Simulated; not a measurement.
Reactions of C$_{2}$H$_{7}$OSc (`[CH3][Sc]([CH3])[OH]`).

Gas-phase electronic energies from the program, PBE0-D4/def2-TZVP geometries. CCSD(T)/CBS is the MP2 limit (def2-TZVPP, def2-QZVPP) plus CCSD(T) − MP2 in def2-TZVPP, frozen cores. This one scheme is used for every species. Functionals use def2-TZVPP. For Ge, Sc, Ti outer-core shells are correlated without core-valence functions, which leaves a few kJ/mol of doubt a bond. Scalar relativity is left out up to krypton. One conformer a species, not always the lowest.

```json
{"reaction": "`[CH3][Sc]([CH3])[OH]` + `[NH2][Ge][NH2]` → `[CH3][Sc]([CH3])[NH2]` + `[NH2][Ge][OH]`", "r2SCAN-D4 (kcal/mol)": "11.0", "B2PLYP (kcal/mol)": "11.7", "CCSD/CBS(def2) (kcal/mol)": "12.9"}
{"reaction": "`[CH3][Sc]([CH3])[OH]` + `Cl[SiH]1CS1` → `[CH3][Sc]([CH3])[Cl]` + `O[SiH]1CS1`", "r2SCAN-D4 (kcal/mol)": "-13.7", "B2PLYP (kcal/mol)": "-12.6", "CCSD/CBS(def2) (kcal/mol)": "-12.7"}
{"reaction": "`[CH3][Sc]([CH3])[OH]` + HCl → `[CH3][Sc]([CH3])[Cl]` + H₂O", "r2SCAN-D4 (kcal/mol)": "-12.6", "B2PLYP (kcal/mol)": "-10.7", "CCSD/CBS(def2) (kcal/mol)": "-11.7"}
{"reaction": "`[CH3][Sc]([CH3])[OH]` + H₂O → `[CH3][Sc]([OH])[OH]` + CH₄", "r2SCAN-D4 (kcal/mol)": "-49.9", "B2PLYP (kcal/mol)": "-51.2", "CCSD/CBS(def2) (kcal/mol)": "-47.9"}
{"reaction": "`[CH3][Sc]([CH3])[OH]` + H–F → `[CH3][Sc]([CH3])[F]` + H₂O", "r2SCAN-D4 (kcal/mol)": "-14.8", "B2PLYP (kcal/mol)": "-13.4", "CCSD/CBS(def2) (kcal/mol)": "-11.9"}
{"reaction": "`[CH3][Sc]([CH3])[OH]` + `[CH3][Al]([SH])[Cl]` → `[CH3][Sc]([CH3])[CH3]` + `[OH][Al]([SH])[Cl]`", "r2SCAN-D4 (kcal/mol)": "17.2", "B2PLYP (kcal/mol)": "18.7", "CCSD/CBS(def2) (kcal/mol)": "17.5"}
{"reaction": "`[CH3][Sc]([CH3])[OH]` + NH₃ → `[CH3][Sc]([CH3])[NH2]` + H₂O", "r2SCAN-D4 (kcal/mol)": "17.4", "B2PLYP (kcal/mol)": "18.5", "CCSD/CBS(def2) (kcal/mol)": "17.9"}
{"reaction": "`[CH3][Sc]([CH3])[OH]` + `OCN[SiH2]O` → `[CH3][Sc]([OH])[OH]` + `C[SiH2]NCO`", "r2SCAN-D4 (kcal/mol)": "-22.3", "B2PLYP (kcal/mol)": "-22.9", "CCSD/CBS(def2) (kcal/mol)": "-21.2"}
{"reaction": "`[CH3][Sc]([CH3])[OH]` + CH₄ → `[CH3][Sc]([CH3])[CH3]` + H₂O", "r2SCAN-D4 (kcal/mol)": "49.7", "B2PLYP (kcal/mol)": "52.1", "CCSD/CBS(def2) (kcal/mol)": "49.2"}
{"reaction": "`[CH3][Sc]([CH3])[OH]` + `[NH2][Ti]([OH])([OH])[F]` → `[CH3][Sc]([CH3])[F]` + `[NH2][Ti]([OH])([OH])[OH]`", "r2SCAN-D4 (kcal/mol)": "-1.4", "B2PLYP (kcal/mol)": "-0.9", "CCSD/CBS(def2) (kcal/mol)": "-0.4"}
```

**Question.** Give the CCSD(T)/CBS values in the same order. (Best estimate.)

**Answer.** The calculation gave: 12.6, -12.1, -11.5, -48.0, -11.7, 17.9, 17.7, -21.5, 49.1, -0.7 kcal/mol.

Largest T1 diagnostic: 0.024, for `[NH2][Ti]([OH])([OH])[OH]`.

Wall-clock times of runs on species here (2 to 14 atoms): CCSD(T)/def2-QZVPP single point (5 runs), 0.75 to 10 s each on 2 threads; PBE0-D4/def2-TZVPP single point (21 runs), 0.15 to 3.8 s each on 2 to 4 threads; r2SCAN-D4/def2-TZVPP single point (21 runs), 0.45 to 7 s each on 2 to 4 threads; PBE0-D4/def2-TZVP relaxation (21 runs), 0.65 s to 1.9 min each on 2 to 4 threads; CCSD(T)/def2-TZVPP single point (21 runs), 0.25 s to 4.7 min each on 2 to 4 threads; PBE0-D4/def2-TZVP vibrational analysis (19 runs), 0.8 s to 3.1 min each on 2 to 4 threads. They ran on various AMD EPYC, Arm Neoverse and Intel Xeon processors (where recorded). Some hosts were shared, and the program was a development build.
